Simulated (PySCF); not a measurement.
C2H3, SMILES [CH][CH2+] (connectivity only; charge and spin as stated), charge +1, multiplicity 1. Heavy atoms are numbered as in [CH2+:1][CH:2]. Hydrogens are named by the atom that carries them.

The structure is a stationary point at B3LYP-D3(BJ)/def2-TZVP.

The numbers are results of ωB97X/def2-TZVPD run with PySCF, not measurements.

Mulliken values depend strongly on the basis, most of all with diffuse functions as here. ESP charges are fitted to the potential on shells at 1.4 to 2.0 van der Waals radii. Atomic charges (e), one atom of each kind:

```tsv
atom	IAO	Mulliken	ESP fit	meta-Löwdin
C1 (CH2)	-0.23	-0.52	___	-0.16
C2 (CH)	0.30	0.25	___	0.33
H on C2	0.31	0.44	___	0.27
H on C1	0.32	0.42	___	0.28
```

Problem. What belongs in the gaps? (The exact figures need the calculation; the answer reports its results.)

Solution. 
- C1 (CH2), ESP fit: -0.50
- C2 (CH), ESP fit: 0.38
- H on C2, ESP fit: 0.30
- H on C1, ESP fit: 0.41
